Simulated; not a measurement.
Question: Numerical settings for neutral oganesson, [Rn] 5f14 6d10 7s2 7p6. Calculated with a radial shooting solver on a logarithmic mesh with Libxc functionals: scalar-relativistic Kohn-Sham, r2SCAN, spin-polarised, spherical densities, finite nucleus; meta-GGA in the generalised Kohn-Sham scheme; Fermi nuclear charge, rms radius 6.14 fm (estimated from 0.836 A^(1/3) + 0.57 fm). The defaults (mesh step 0.008 in ln r, mesh end at 40 bohr or more with all orbitals vanishing there, Anderson mixing 0.5 over 9 steps, residual threshold near 1e-9 with the energy settled to 1e-9 hartree or 1e-11 of itself, here a cap of 75 iterations) give E = -54164.420 hartree and 7p at -7.402 eV in 11 iterations. Run on one thread of a shared host, so times are rough (Arm Neoverse N1): 0.43 s of CPU time, 0.43 s wall, 11 iterations on 2440 mesh points. One setting is changed at a time: mesh step in ln r 0.003; mesh step in ln r 0.12; mesh step in ln r 0.05; mesh end (bohr) 5; mesh end (bohr) 2; residual threshold 1e-13; residual threshold 0.01; mixing 0.01; linear mixing, mixing 1; linear mixing, mixing 0.8; mixing history 20; iteration cap 2. Which runs fail to converge, and which converge to a wrong energy?

Answer: Not converged within the cap: mesh step in ln r 0.12; linear mixing, mixing 1; iteration cap 2. Settled on a wrong energy, with an occupied level pushed above zero by the early mesh end: mesh end (bohr) 2 (+34.3 hartree). Apart from these: settings that end as converged yet miss the energy by more than 1 mhartree: mesh step in ln r 0.05 (+0.0127 hartree); mesh end (bohr) 5 (+0.165 hartree).
